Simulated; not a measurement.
Reactions of `[CH3][Sc]([NH2])[OH]`.

Program: an electronic-structure code. Geometries: PBE0-D4/def2-TZVP. ΔE: electronic, gas phase. CCSD(T)/CBS adds triple-zeta CCSD(T) − MP2 to the extrapolated MP2 energy (def2 sets, frozen cores). This one scheme is used for every species. Functionals use def2-TZVPP. B3LYP here is the variant with VWN-RPA as its local correlation; programs differ in this. For Sc outer-core shells are correlated without core-valence functions, which leaves a few kJ/mol of doubt a bond. Scalar relativity is left out up to krypton. One conformer a species, not always the lowest.

```tsv
reaction	LDA (SPW92) (kcal/mol)	B3LYP-D4 (kcal/mol)	RPA@PBE/def2-TZVPP (kcal/mol)
`[CH3][Sc]([NH2])[OH]` + H₂O → `[CH3][Sc]([OH])[OH]` + NH₃	-17.6	-17.8	-17.1
`[CH3][Sc]([NH2])[OH]` + `O[SiH3]` → `[CH3][Sc]([NH2])[O][SiH3]` + H₂O	-5.0	-6.7	-7.1
`[CH3][Sc]([NH2])[OH]` + `O[SiH3]` → `[NH2][Sc]([OH])[O][SiH3]` + CH₄	-53.7	-56.3	-55.0
`[CH3][Sc]([NH2])[OH]` + H₂O → `[NH2][Sc]([OH])[OH]` + CH₄	-48.7	-49.6	-47.7
`[CH3][Sc]([NH2])[OH]` + HCl → `[NH2][Sc]([OH])[Cl]` + CH₄	-60.0	-62.4	-59.5
```

Question: Give the CCSD(T)/CBS values in the same order. (Estimate.)

Answer: Computed: -17.5, -7.6, -55.0, -47.2, -60.1 kcal/mol.

Largest T1 diagnostic: 0.016, for `[NH2][Sc]([OH])[OH]`.

Wall times of runs on species here: PBE0-D4/def2-TZVP vibrational analysis (11 runs), 0.8 s to 2 min each. They ran on 2 to 4 threads of various AMD EPYC and Arm Neoverse processors (where recorded), plus one NVIDIA H100 GPU for 2 of the runs. Some shared hosts and GPUs; development build.
